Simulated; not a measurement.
Th52+, configuration [Kr] 4d2. Calculated with a radial shooting solver on a logarithmic mesh with Libxc functionals: Dirac Kohn-Sham, BLYP, spin-unpolarised, spherical densities, finite nucleus; open shells fill j = l - 1/2 first; Fermi nuclear charge, rms radius 5.7848 fm.

Radial electron density D(r) = 4 pi r^2 rho(r):

```
   r/bohr * D(r) (the largest magnitude, 172, reaches the edge; | marks zero)
 0.001046 |      *
 0.001188 |       *
 0.001351 |         *
 0.001523 |          *
 0.001731 |            *
 0.001967 |              *
 0.002236 |                 *
 0.002541 |                   *
 0.002888 |                      *
 0.003256 |                         *
 0.003701 |                            *
 0.004207 |                               *
 0.004781 |                                  *
 0.005434 |                                     *
 0.006127 |                                       *
 0.006963 |                                         *
 0.007914 |                                           *
 0.008995 |                                           *
  0.01022 |                                           *
  0.01153 |                                          *
   0.0131 |                                         *
  0.01489 |                                       *
  0.01692 |                                      *
  0.01923 |                                      *
  0.02169 |                                       *
  0.02465 |                                         *
  0.02801 |                                             *
  0.03184 |                                                 *
  0.03618 |                                                    *
  0.04113 |                                                      *
  0.04637 |                                                      *
   0.0527 |                                                   *
   0.0599 |                                               *
  0.06808 |                                           *
  0.07737 |                                         *
  0.08724 |                                          *
  0.09915 |                                              *
   0.1127 |                                                 *
   0.1281 |                                                 *
   0.1456 |                                            *
   0.1641 |                                   *
   0.1865 |                          *
    0.212 |                   *
    0.241 |                *
   0.2739 |                *
   0.3088 |               *
   0.3509 |            *
   0.3989 |        *
   0.4533 |    *
   0.5152 | *
   0.5856 |*
   0.6603 *
   0.7504 *
   0.8529 *
   0.9694 *
```

D(r) has 3 maxima, at r = 0.00921, 0.0428, 0.120 bohr, and minima at 0.0186, 0.0780 bohr, inside which lie 2.06, 10.93 electrons.

The calculation behind this took 0.11 s (wall time) on one thread (processor not recorded).
